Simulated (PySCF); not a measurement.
Job file and geometry (Å, from GFN2-xTB) of an NMR shielding run on `C1C(=C)[SiH2][SiH2][Se][SiH2]1`, C$_{3}$H$_{10}$SeSi$_{3}$, PySCF 2.14.0, density-fitted response routines, GIAO PBE0/pcSseg-1 NMR shielding, non-relativistic, gas phase; density fitting, a coarse starting grid and PySCF grid level 2 are the driver's defaults:

```
$ OMP_NUM_THREADS=1 python probes_run.py task.json out

{"job": {"kind": "nmr", "xc": "PBE0", "basis": "pcSseg-1"}, "charge": 0, "multiplicity": 1}
C     -2.028414     0.828269     0.612436
C     -1.086021     0.352040    -0.194054
C     -0.969787    -1.116340    -0.458863
Si     0.280774    -1.967814     0.714313
Se     2.431195    -1.390960     0.213370
Si     2.285636     0.913514    -0.029266
Si     0.231386     1.465155    -0.976748
H     -2.761862     0.187993     1.080496
H     -2.114095     1.879647     0.828002
H     -0.669066    -1.294545    -1.492374
H     -1.935416    -1.601299    -0.310855
H     -0.002395    -1.573912     2.094401
H      0.249793    -3.414588     0.534950
H      2.505261     1.433972     1.323964
H      3.489965     1.202202    -0.805506
H     -0.110360     2.865742    -0.713692
H      0.196408     1.242953    -2.430483
```

Question: Write the output of this run.

Answer: 
```
coarse grid: 66832 points
cycle   1  E = -3389.2568631110  dE = -4.700e-01  |g| = 7.359e-01  |ddm| = 3.985e+00
cycle   2  E = -3389.2520675700  dE =  4.796e-03  |g| = 5.084e-01  |ddm| = 8.785e-01
cycle   3  E = -3389.3005789711  dE = -4.851e-02  |g| = 1.499e-01  |ddm| = 6.405e-01
cycle   4  E = -3389.3069965170  dE = -6.418e-03  |g| = 2.800e-02  |ddm| = 1.846e-01
cycle   5  E = -3389.3071017524  dE = -1.052e-04  |g| = 4.233e-03  |ddm| = 2.720e-02
cycle   6  E = -3389.3071055574  dE = -3.805e-06  |g| = 2.295e-03  |ddm| = 7.653e-03
final grid: 136200 points
cycle   7  E = -3389.3070790757  dE =  2.004e-06  |g| = 3.599e-03  |ddm| = 6.357e-03
cycle   8  E = -3389.3070722693  dE =  6.806e-06  |g| = 6.207e-03  |ddm| = 9.488e-03
cycle   9  E = -3389.3070824631  dE = -1.019e-05  |g| = 5.340e-04  |ddm| = 5.920e-03
cycle  10  E = -3389.3070825404  dE = -7.731e-08  |g| = 2.354e-05  |ddm| = 5.778e-04
cycle  11  E = -3389.3070825406  dE = -1.601e-10  |g| = 6.597e-06  |ddm| = 4.350e-05
converged SCF energy = -3389.3070825406

GIAO shielding tensors (ppm)
atom      isotropic    diamagn.    paramagn.     s11        s22        s33       span
  0 C       52.416     252.416    -199.999    -62.958     75.776    144.432    207.390
  1 C       38.449     263.014    -224.565    -75.575     17.346    173.575    249.151
  2 C      154.279     252.526     -98.247    143.529    151.835    167.474     23.945
  3 Si     367.859     879.171    -511.312    314.294    378.824    410.458     96.164
  4 Se    2375.730    3003.488    -627.758   2164.946   2460.385   2501.858    336.912
  5 Si     410.537     879.170    -468.633    375.185    402.488    453.938     78.754
  6 Si     420.949     881.465    -460.517    373.784    425.493    463.568     89.784
  7 H       25.725      31.416      -5.691     21.614     25.022     30.539      8.925
  8 H       25.821      31.218      -5.397     22.458     24.356     30.649      8.190
  9 H       29.629      31.586      -1.957     27.259     28.307     33.321      6.062
 10 H       29.456      31.334      -1.878     25.052     27.659     35.657     10.605
 11 H       26.674      29.305      -2.631     22.345     24.980     32.695     10.350
 12 H       26.696      28.420      -1.724     22.084     24.788     33.215     11.130
 13 H       26.593      28.674      -2.081     21.850     24.589     33.340     11.490
 14 H       26.976      28.130      -1.154     22.445     24.875     33.608     11.163
 15 H       27.496      29.744      -2.248     23.956     25.424     33.108      9.152
 16 H       27.213      29.256      -2.042     24.578     24.873     32.190      7.612
```

Relativistic effects, spin–orbit coupling among them, are left out; they matter for Se and for the light atoms bonded to it.

Size and cost of the density-fitted run: 214 basis functions, 78 s wall time on 1 thread of an Arm Neoverse N1, shared host; peak memory 0.9 GiB.
